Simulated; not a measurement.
Dynamic dipole polarisability and lines of the actinium ion Ac+, [Rn] 7s2. Method: scalar-relativistic Kohn-Sham, LDA (Slater exchange, VWN5 correlation), spin-unpolarised, spherical densities, finite nucleus; Fermi nuclear charge, rms radius of each element as measured or else 0.836 A^(1/3) + 0.57 fm; computed with a radial shooting solver on a logarithmic mesh with Libxc functionals. Time-dependent linear response with the Hartree and adiabatic LDA kernel, continuum included through the Sternheimer equations, no spin-orbit coupling, so fine structure and intercombination lines are absent. Lines are the poles of the dipole polarisability below minus the highest occupied eigenvalue, found on a grid refined at the orbital gaps; the lowest seven at most are given, and weak or close lines can be missed. The first line takes the name of the lowest orbital gap if no other gap lies below it; otherwise a line is named after a gap within 0.6 % of it, if that gap stands alone.

photon energy (eV),alpha (bohr^3)
0,95.84
0.155,95.94
1.088,101.3
2.020,118.0
2.953,163.1
3.885,370.4
4.817,-475.9
5.750,-113.8
6.682,-53.53
7.614,38.31
8.547,-61.40

Lines (eV, oscillator strength): 4.446 (278.9 nm, 7s-7p), f = 2.27; 7.647 (162.1 nm, 7s-8p), f = 0.0468; 8.540 (145.2 nm, 7s-9p), f = 0.00608; 8.890 (139.5 nm, unassigned), f = 0.00205. Higher lines, where found, are left out when the end of the mesh affects them. Those listed give 89 % of the static polarisability (sum of f/w^2). Orbital energy gaps for comparison: 7s-7p 3.809 eV; 7s-8p 7.665 eV; 7s-9p 8.546 eV. At laser wavelengths: 1550 nm 98.69, 1064 nm 102.1, 780 nm 108.3, 532 nm 128.2, 355 nm 233.0, 266 nm -844.7, 193 nm -64.72 bohr^3.

Timing: the calculation behind this took 9 s (wall time) on one thread (processor not recorded).
